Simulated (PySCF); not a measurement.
# Structure from NMR data

The spectra below were simulated for a compound C₅H₆O₂.

1H NMR (300 MHz, computed): δ 7.51 (m, 1H), 6.62 (m, 1H), 6.53 (m, 1H), 4.91 (s, 2H), 0.80 (br s, 1H).

13C{1H} NMR (computed): δ 161.4 (C), 146.9 (CH), 117.5 (CH), 114.7 (CH), 63.3 (CH2).

Theory: geometry: GFN2-xTB, shieldings: GIAO PBE0/pcSseg-1, in PySCF 2.14 (averaged over atoms made equivalent by symmetry, fast rotation or ring inversion, isolated molecule, relativity neglected, one conformer).

Shifts are taken against calculated references (same method and geometry level): TMS for 1H (σ = 31.72 ppm) and 13C (σ = 186.93 ppm).

**Question.** Which candidate is it?
A. COC1=CCC1=O
B. O=C(O)C1=CCC1
C. OCc1ccco1
D. O=C[C@@H]1C=CCO1
E. C=CC(=C)C(=O)O
F. C[C@@H]1C=C1OC=O

**Answer.** C. 

1. The formula gives 3 degrees of unsaturation (1 ring in the answer).
2. 5 carbon signals for 5 carbons: no two carbons are equivalent.
3. Carbon types of the structure: 1 × C, 3 × CH, 1 × CH2, leaving 1 H on heteroatoms.
4. δC 161.4: substituted aromatic carbon next to the ring oxygen.
5. δC 146.9: aromatic CH next to the ring oxygen.
6. δC 117.5, 114.7: aromatic CH.
7. δC 63.3: sp3 CH2 bonded to O, on an aromatic ring; deshielded by the electronegative neighbour.
8. δH 0.80: hydrogen on an alcohol oxygen; labile proton, position sensitive to the medium.

The others: COC1=CCC1=O would give 3 signals for carbon-bound and other non-exchanging H, not 4; O=C[C@@H]1C=CCO1 would give 6 signals for carbon-bound and other non-exchanging H, not 4; O=C(O)C1=CCC1 would give 3 signals for carbon-bound and other non-exchanging H, not 4; C=CC(=C)C(=O)O would give 5 signals for carbon-bound and other non-exchanging H, not 4; C[C@@H]1C=C1OC=O has carbons computed at 162.2, 147.6, 96.4, 25.3, 24.6, with a different DEPT pattern.

OH and NH positions are those of a molecule without intermolecular hydrogen bonds; in solution they move with solvent, concentration and temperature, and exchange usually removes their couplings. Shifts are as computed. Against solution values, carbons near 30 ppm lie about +3 ppm off and those near 130 ppm about +5 ppm. Of 1211 compounds with measured shifts, 218 miss one by over three times the rms of a fit or turn the order of signals round; such compounds aren't used in these exercises. Multiplicities follow the n + 1 count of equivalent neighbours, as no J values were calculated; m marks all less simple cases, F and P coupling included.

Timing: 6 timed runs behind this (PBE0/pcSseg-1 NMR shielding; inputs of 13 atoms) took 14 to 26 s of wall time each (median 15 s), on one thread of various Arm Neoverse and Intel Xeon processors (where recorded). Some hosts were shared with other jobs.
